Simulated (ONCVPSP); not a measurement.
## Transferability test, ONCV potential for Fr (Z = 87)

ONCVPSP 4.0.1 input, shortened (lines: element, Z, core and valence counts, functional; n l f; lmax; l rc ep ncon nbas qcut; lloc lpopt rc5 dvloc0; l nproj debl; icmod fcfact rcfact), PBE, scalar-relativistic:

```
  Fr 87.00   14    3        4      upf
    1    0    2.00
    2    0    2.00
    2    1    6.00
    3    0    2.00
    3    1    6.00
    3    2   10.00
    4    0    2.00
    4    1    6.00
    4    2   10.00
    4    3   14.00
    5    0    2.00
    5    1    6.00
    5    2   10.00
    6    0    2.00
    6    1    6.00
    7    0    0.75
    7    1    0.25
    3
    0    4.00    0.00    4    8    1.50
    1    3.80    0.00    4    7    4.10
    2    4.00    0.05    4    9    2.00
    3    3.80    0.20    5   10    3.00
    3    5    3.80    0.00
    0    2    3.40
    1    2    3.20
    2    3    1.70
    3    0    2.00
    3    2.50    1.80
```

Energies are relative to the spin-unpolarised reference configuration 6p6 7s0.75 7p0.25; without spin polarisation the order of configurations can differ from experiment.

| valence configuration | charge | ΔE all-electron (eV) | error AE − PS (meV) |
| --- | --- | --- | --- |
| 6p6 7s1 7p0 | 0 | -0.393 | -1.3 |
| 6p6 7s0 7p0 | +1 | 3.642 | -22 |
| 6p6 7s0.5 7p0 | +0.5 | 1.141 | -2.2 |
| 6p6 7s0 7p1 | 0 | 1.214 | -12 |

Levels in the configuration 6p6 7s0.5 7p0:

```json
{"level": "6p", "all-electron (eV)": "-14.661", "pseudo (eV)": "-14.657"}
{"level": "7s", "all-electron (eV)": "-4.006", "pseudo (eV)": "-4.022"}
```

Note: ghosts flagged at negative energy: s at -65.6 eV, p at -37.8 eV; GHOST(+) flagged for s at 86.8 eV, d at 127.0 eV. A true bound ghost makes a file unfit for plane-wave use.

Time and hardware: the ONCVPSP run behind this took 10 s of wall time on one thread (processor not recorded).
